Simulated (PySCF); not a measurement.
Calculation: ωB97X-D3(BJ)/def2-TZVP // PBE0-D3(BJ)/def2-TZVP in PySCF. Isolated molecules, 0 K electronic values unless said otherwise. One relaxed conformer stands for a flexible species; it need not be the lowest. Delta-SCF ions had no search for a lower state. Excitations are Tamm–Dancoff values on a coarser integration grid. The basis has no diffuse functions, so Rydberg states are missing or too high.

Reference species (SMILES): `C(C)(C)=S` (neutral, multiplicity 1).

| Property | Result |
|---|---|
| S1–T1 gap (TDA) | 0.46 eV |
| vertical ionisation energy (Delta-SCF) | 8.59 eV |
| T1 excitation (TDA) | 2.21 eV |

After one change: the S1–T1 gap (TDA) goes up by 0.88 eV; the vertical ionisation energy (Delta-SCF) increases by 0.13 eV; the T1 excitation (TDA) rises by 1.92 eV.

Q: Which change was made? The new species is one of these.
A. `SC1CC1` (H–S–C–C torsion 37°)
B. `C/C=C\S` (C–C–S–H torsion 0°)
C. `C=CCS` (C–C–C–S torsion -119°, C–C–S–H torsion 57°)
D. `C=C(C)S` (C–C–S–H torsion 0°)

A: D, `C=C(C)S` (C–C–S–H torsion 0°)
